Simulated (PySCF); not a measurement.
# Electronic absorption of Hf(C5H4F)Cl3

Hf(C5H4F)Cl3, C₅H₄Cl₃FHf (singlet state).
Z-matrix (Å and degrees, PBE0-D3(BJ)/def2-SVP geometry), rows numbered from 1:
```
Hf
C   1  2.5428
F   2  1.3195  1  119.07
C   2  1.4101  1   72.55  3   120.90
C   4  1.4210  1   71.82  2  -113.42
C   5  1.4149  1   73.59  4  -114.83
C   2  1.4114  1   72.67  4   118.31
H   4  1.0880  1  119.41  2   123.27
H   5  1.0898  1  116.72  4   122.74
H   6  1.0891  1  116.90  5   122.28
H   7  1.0882  1  119.36  2  -122.97
Cl  1  2.3536  2   99.77  4    62.05
Cl  1  2.3509  2  142.10  4   -70.01
Cl  1  2.3511  2   94.23  4   168.62
```

Theory: TDDFT B3LYP/def2-SVPD, vertical, gas phase, core orbitals frozen in the response, def2 core potentials past Kr (PySCF). Spin–orbit coupling is left out.

```csv
state,E (eV),λ (nm),f,|μ| (D),"main configurations (H = HOMO, L = LUMO)"
S1,4.60,269.7,0.0048,0.53,H→L (90%)
S2,4.75,260.8,0.015,0.92,"H→L+1 (82%), H-1→L (15%)"
S3,4.89,253.4,0.0058,0.56,"H-1→L (65%), H→L+2 (23%), H→L+1 (10%)"
S4,4.97,249.4,0.012,0.79,H-1→L+1 (88%)
S5,5.00,247.9,0.033,1.32,"H→L+2 (74%), H-1→L (17%)"
S6,5.26,235.6,0.022,1.06,H-1→L+2 (92%)
S7,5.74,215.8,0.029,1.16,H-2→L (88%)
S8,5.85,211.9,0.023,1.01,"H-2→L+1 (67%), H-3→L (27%)"
S9,5.98,207.5,0.0040,0.42,"H-2→L+2 (76%), H-3→L (11%)"
S10,6.00,206.8,0.0099,0.66,"H-3→L (45%), H-2→L+2 (22%), H-2→L+1 (12%)"
```

Triplets (Tamm–Dancoff): T1 4.19 eV, H→L (97%); T2 4.35 eV, H→L+1 (92%); T3 4.50 eV, H-1→L (90%); T4 4.68 eV, H-1→L+1 (96%).

The lowest singlet lies at 4.60 eV (270 nm, ultraviolet) and is very weak; its leading configuration is HOMO→LUMO (90%). The most intense listed level is S5 at 5.00 eV (248 nm, f = 0.033), 0.40 eV above S1. For S1 the Löwdin share of hafnium is at most 13% in HOMO and 50% in LUMO (ligand-to-metal charge transfer by this measure); for S5 the Löwdin share of hafnium is at most 13% in HOMO and 66% in LUMO+2 (ligand-to-metal charge transfer by this measure). The listed states span 1.40 eV, and the widest gap between neighbours is 0.48 eV (S6 to S7). Orbital energies (eV): HOMO-3 -9.17, HOMO-2 -8.82, HOMO-1 -8.01, HOMO -7.75, LUMO -2.18, LUMO+1 -2.04, LUMO+2 -1.70. All these states lie below the vertical ionisation energy of 9.57 eV (ΔSCF). Singlets were solved by full linear response, triplets in the Tamm–Dancoff approximation.

Time and hardware: the TDDFT B3LYP/def2-SVPD run behind this (14 atoms in its input) needed 12 min of wall time on one thread of AMD EPYC, with a peak memory of 1.5 GiB. The host was shared with other jobs.
